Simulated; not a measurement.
Reactions of CH₃BClFZn (`[F][Zn][CH2]BCl`).

Gas-phase electronic energies from the program, PBE0-D4/def2-TZVP geometries. CCSD(T)/CBS adds triple-zeta CCSD(T) − MP2 to the extrapolated MP2 energy (def2 sets, frozen cores). This one scheme is used for every species. Scalar relativity is left out up to krypton. One conformer a species, not always the lowest.

(1) Order these by ΔE at CCSD(T)/CBS, lowest first. (Best estimate.)
A. `[F][Zn][CH2]BCl` + `N=C=O` → `O=C=NBCl` + `[CH3][Zn][F]`
B. `[F][Zn][CH2]BCl` + CH₃SH → `C[S][Zn][F]` + `CBCl`
C. `[F][Zn][CH2]BCl` + `OCF` → `F[CH2][Zn][F]` + `OCBCl`
D. `[F][Zn][CH2]BCl` + H₂O → `O[CH2][Zn][F]` + `BCl`
E. `[F][Zn][CH2]BCl` + `CC(C)S` → `C[CH](C)[Zn][F]` + `SCBCl`

Largest T1 diagnostic: 0.018, for `N=C=O`.

Results:

(1) A (-66.4 kJ/mol), B (-55.9 kJ/mol), E (+73.6 kJ/mol), C (+114.2 kJ/mol), D (+173.9 kJ/mol).

Wall-clock times of runs on species here: PBE0-D4/def2-TZVP vibrational analysis (15 runs), 0.8 s to 2.8 min each. They ran on 2 to 8 threads of various Arm Neoverse and Intel Xeon processors (where recorded). Some shared hosts; development build.
